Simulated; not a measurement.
Reactions of BClH7NSi2, SMILES `BN([SiH3])[SiH2]Cl`.

Calculated with an electronic-structure code (gas phase, PBE0-D4/def2-TZVP geometries, no zero-point term in ΔE). CBS: MP2 limit from def2 TZ/QZ plus the TZ coupled-cluster correction, frozen cores. This one scheme is used for every species, atoms too. Open shells (•) are unrestricted, without spin–orbit coupling. Spin–orbit coupling would lower the free atoms: a little for B, Cl, Si. Bonds to Ge are less sure, by a few kJ/mol each and by 10 to 20 or more in all where they break to atoms, as the def2 sets lack core-valence functions. Scalar relativity is left out up to krypton. Each species was taken in one conformer, which may not be the lowest.

Question: Order these by ΔE at CCSD(T)/CBS, lowest first. (Estimate.)
A. `BN([SiH3])[SiH2]Cl` + `[CH3][GeH3]` → `[CH3][GeH2][SiH2]Cl` + `BN[SiH3]`
B. `BN([SiH3])[SiH2]Cl` → B• + Cl• + 7 H• + N• + 2 Si•
C. `BN([SiH3])[SiH2]Cl` + `C[SiH](N)O` → `C[SiH](N)O[SiH3]` + `BN[SiH2]Cl`
D. `BN([SiH3])[SiH2]Cl` + H₂ → `BN([SiH3])[SiH3]` + HCl
E. `BN([SiH3])[SiH2]Cl` → `BN[SiH2]Cl` + `[SiH2]`
F. `BN([SiH3])[SiH2]Cl` + CH₄ → `BN([SiH3])[SiH2]C` + HCl
G. `BN([SiH3])[SiH2]Cl` + `N[SiH]([SiH3])S` → `BN[SiH]([SiH3])S` + `[SiH3]N[SiH2]Cl`
H. `BN([SiH3])[SiH2]Cl` + `F[Si](S)(Cl)Cl` → `F[Si](Cl)(Cl)S[SiH2]Cl` + `BN[SiH3]`

Answer: C (-64.8 kJ/mol), G (-23.4 kJ/mol), H (-11.4 kJ/mol), A (+39.6 kJ/mol), D (+88.3 kJ/mol), F (+106.4 kJ/mol), E (+277.3 kJ/mol), B (+4016.4 kJ/mol).

Largest T1 diagnostic: 0.014, for `[SiH2]`.

Wall-clock times of runs on species here: PBE0-D4/def2-TZVP vibrational analysis (13 runs), 0.15 s to 3.5 min each. They ran on 2 to 4 threads of various AMD EPYC, Arm Neoverse and Intel Xeon processors (where recorded), plus one NVIDIA H100 GPU for one of the runs. Some shared hosts and GPUs; development build.
